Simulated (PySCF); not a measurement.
# Mayer bond orders and bond lengths

Species: C5H15NOSi2.
Atom-mapped SMILES: `[CH2:1]=[CH:2][C@@H:3]([CH3:4])[Si@:5]([CH3:6])([OH:7])[SiH2:8][NH2:9]` (hydrogens: H10, H11 on C1; H12 on C2; H13 on C3; H14, H15, H16 on C4; H17, H18, H19 on C6; H20 on O7; H21, H22 on Si8; H23, H24 on N9)

Geometry (GFN2-xTB, Å), atoms numbered from 1 in this order:
```
atom  x, y, z in Å
C1     2.0921    1.7858   -0.3538
C2     1.6717    0.6613   -0.9109
C3     1.1904   -0.5612   -0.2118
C4     1.4534   -0.5573    1.2890
Si5   -0.6863   -0.8093   -0.5905
C6    -1.2634   -2.4293    0.2424
O7    -0.6423   -1.0432   -2.2179
Si8   -2.0500    0.9622   -0.0211
N9    -1.0815    2.1267    0.7984
H10    2.1635    1.9161    0.7129
H11    2.4108    2.6245   -0.9512
H12    1.6334    0.5904   -1.9908
H13    1.7201   -1.4105   -0.6587
H14    2.5055   -0.3654    1.4962
H15    1.1946   -1.5226    1.7172
H16    0.8560    0.2044    1.7847
H17   -0.6282   -3.2708   -0.0214
H18   -1.2689   -2.3451    1.3236
H19   -2.2761   -2.6764   -0.0652
H20   -1.4119   -1.3131   -2.7096
H21   -3.1052    0.6342    0.9490
H22   -2.7876    1.5021   -1.1893
H23   -0.1818    2.3657    0.4084
H24   -1.5200    2.9505    1.1778
```

Bond orders from the PBE0/pcSseg-1 density (PySCF). One conformer (not necessarily the lowest) at the GFN2-xTB geometry, without solvent, vibrations or thermal averaging.

(1) Where do the orders between heavy atoms depart from those drawn in the SMILES?

(2) Give the Mayer order of every bond between heavy atoms, beside its length.

Answers

(1) The largest departure is 0.181, at C3–Si5 (drawn single, 0.819). Drawn single, order below 0.88: C3–Si5 (0.819).

(2) 
```json
{"bond": "C1–C2", "drawn as": "double", "length (Å)": "1.323", "Mayer order": "1.956"}
{"bond": "C2–C3", "drawn as": "single", "length (Å)": "1.488", "Mayer order": "1.040"}
{"bond": "C3–C4", "drawn as": "single", "length (Å)": "1.524", "Mayer order": "1.056"}
{"bond": "C3–Si5", "drawn as": "single", "length (Å)": "1.931", "Mayer order": "0.819"}
{"bond": "Si5–C6", "drawn as": "single", "length (Å)": "1.911", "Mayer order": "0.916"}
{"bond": "Si5–O7", "drawn as": "single", "length (Å)": "1.645", "Mayer order": "1.011"}
{"bond": "Si5–Si8", "drawn as": "single", "length (Å)": "2.307", "Mayer order": "0.896"}
{"bond": "Si8–N9", "drawn as": "single", "length (Å)": "1.722", "Mayer order": "1.042"}
```

Bonds between the same two heavy elements. C–C: lowest C2–C3 (1.040, 1.488 Å), highest C1–C2 (1.956, 1.323 Å). C–Si: lowest C3–Si5 (0.819, 1.931 Å), highest Si5–C6 (0.916, 1.911 Å).

Question: And the bonds to hydrogen?

Answer: C–H: 0.92 to 0.96 (10 bonds); H–O: 0.94 (1 bond); H–Si: 0.87 to 0.92 (2 bonds); H–N: 0.93 to 0.95 (2 bonds).

Question: Sum the orders of all bonds at each heavy atom with more than one neighbour and set the sums beside the valence in the SMILES.

Answer: C1 3.848 (drawn 4), C2 3.953 (drawn 4), C3 3.834 (drawn 4), C4 3.919 (drawn 4), Si5 3.642 (drawn 4), C6 3.777 (drawn 4), O7 1.950 (drawn 2), Si8 3.730 (drawn 4), N9 2.914 (drawn 3). Orders between atoms that aren't bonded are not in these sums.

For a closed shell the Mayer order of atoms A and B is Σ (PS)μν (PS)νμ over the basis functions μ on A and ν on B, with P the density and S the overlap matrix.

These values come from a run that also computed NMR shieldings. Hardware: an Arm Neoverse N1 with one thread, no GPU (shared host). Cost: 1.9 min of wall time, 1.1 GiB resident at most.
